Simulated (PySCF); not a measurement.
This PySCF input asks for the NMR shieldings of `Cl[CH2][GeH2][O][CH2][GeH3]`, C₂H₉ClGe₂O; the geometry comes from GFN2-xTB.

```python
import basis_set_exchange as bse
import numpy as np
from pyscf import gto, dft
from pyscf.prop import nmr

atoms = """
Cl   -0.994287    1.647044    1.302120
C    -2.165300    0.554021    0.522772
Ge   -1.294035   -0.130224   -1.138034
O    -0.053163   -1.268255   -0.689997
C     0.899791   -1.114932    0.344994
Ge    2.234288    0.332319    0.099869
H    -3.065052    1.132491    0.335905
H    -2.394953   -0.240449    1.230526
H    -2.145286   -1.027748   -1.985369
H    -0.705433    1.033776   -1.897554
H     1.440095   -2.066940    0.408025
H     0.399311   -0.973008    1.309460
H     1.633577    1.654538   -0.247535
H     3.005478    0.483239    1.372562
H     3.200555   -0.007882   -0.989658
"""
names = dict.fromkeys(["Cl", "C", "Ge", "O", "H"], "pcSseg-1")
basis = {el: gto.basis.parse(bse.get_basis(n, elements=[el], fmt="nwchem")) for el, n in names.items()}
mol = gto.M(atom=atoms, basis=basis, charge=0, verbose=0)
mf = dft.RKS(mol, xc="PBE0")
mf.grids.level = 2
mf.grids.alignment = dft.numint.BLKSIZE   # the property module wants whole blocks of grid points
mf.conv_tol = 1e-9
mf.kernel()

calc = nmr.RKS(mf)   # GIAO
C = mf.mo_coeff
Co = C[:, mf.mo_occ > 0]
resp = mf.gen_response(singlet=True, hermi=2)
def vind(x):   # induced exchange potential for any number of trial vectors
    d = np.einsum("pi,xij,qj->xpq", C, 2 * x.reshape(-1, C.shape[1], Co.shape[1]), Co, optimize=True)
    return np.einsum("xpq,pi,qj->xij", resp(d - d.transpose(0, 2, 1)), C, Co, optimize=True).ravel()
mo1, _ = nmr.rhf.solve_mo1(calc, with_cphf=vind)
sigma = calc.kernel(mo1)
for i, s in enumerate(sigma):   # ppm
    print("%2d %-2s %9.2f" % (i, mol.atom_pure_symbol(i), np.trace(s) / 3))
```

Problem. Give the expected output.

Solution. 
```
 0 Cl    907.31
 1 C     151.60
 2 Ge   1356.26
 3 O     333.55
 4 C     126.21
 5 Ge   1596.26
 6 H      28.57
 7 H      28.17
 8 H      26.79
 9 H      26.36
10 H      27.03
11 H      27.09
12 H      27.51
13 H      28.44
14 H      28.22
```

These numbers come from an equivalent density-fitted implementation of the same equations, which agrees with the script to about 0.01 ppm for H and up to a few tenths of a ppm for heavy atoms, so last digits may differ.

Relativistic effects, spin–orbit coupling among them, are left out; they matter for Ge and for the light atoms bonded to it.

Size and cost of the density-fitted run: 202 basis functions, 120 s wall time on 1 thread of an Intel Xeon, shared host; peak memory 1 GiB.
